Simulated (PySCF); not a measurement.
Isomers of C7H16BNO, from PBE0-D3(BJ)/def2-SVP geometry optimisation, gas phase (PySCF). One conformer each, no zero-point energy, no frequencies.

Question: Which isomer lies lower at this level?
A. `[CH3:1][CH2:2][CH2:3][N:4]([B:5]([CH3:6])[CH3:7])[C:8]([CH3:9])=[O:10]` with C1–C2–C3–N4 -179°, C2–C3–N4–B5 98°, C3–N4–C8–C9 169°: A = 1534, B = 1003, C = 652.8 MHz, dipole 2.28 D
B. `[CH3:1][C:2](=[O:3])[C@H:4]1[CH2:5][BH2-:6][N+:7]([CH3:8])([CH3:9])[CH2:10]1` with C1–C2–C4–C5 72°, C2–C4–C5–B6 126°, C4–C5–B6–N7 20°, C5–B6–N7–C8 -157°, B6–N7–C10–C4 43°: A = 2595, B = 817.9, C = 750.8 MHz, dipole 4.46 D

Answer: A. That is `CCCN(B(C)C)C(C)=O`, 39.7 kcal/mol below the other.

```csv
SMILES,mapped SMILES,E (Eh),relative (kcal/mol),relative (kJ/mol),dipole (D)
CCCN(B(C)C)C(C)=O,[CH3:1][CH2:2][CH2:3][N:4]([B:5]([CH3:6])[CH3:7])[C:8]([CH3:9])=[O:10],-430.46978,0.0,0.0,2.28
CC(=O)[C@H]1C[BH2-][N+](C)(C)C1,[CH3:1][C:2](=[O:3])[C@H:4]1[CH2:5][BH2-:6][N+:7]([CH3:8])([CH3:9])[CH2:10]1,-430.40658,39.7,165.9,4.46
```

Timing: of two timed runs behind this (PBE0-D3(BJ)/def2-SVP geometry optimisation; inputs of 26 atoms), the shorter needed 6.8 min of wall time and the longer 12 min, on one thread of Arm Neoverse N1 (where recorded). Some hosts were shared with other jobs, which can slow a run.
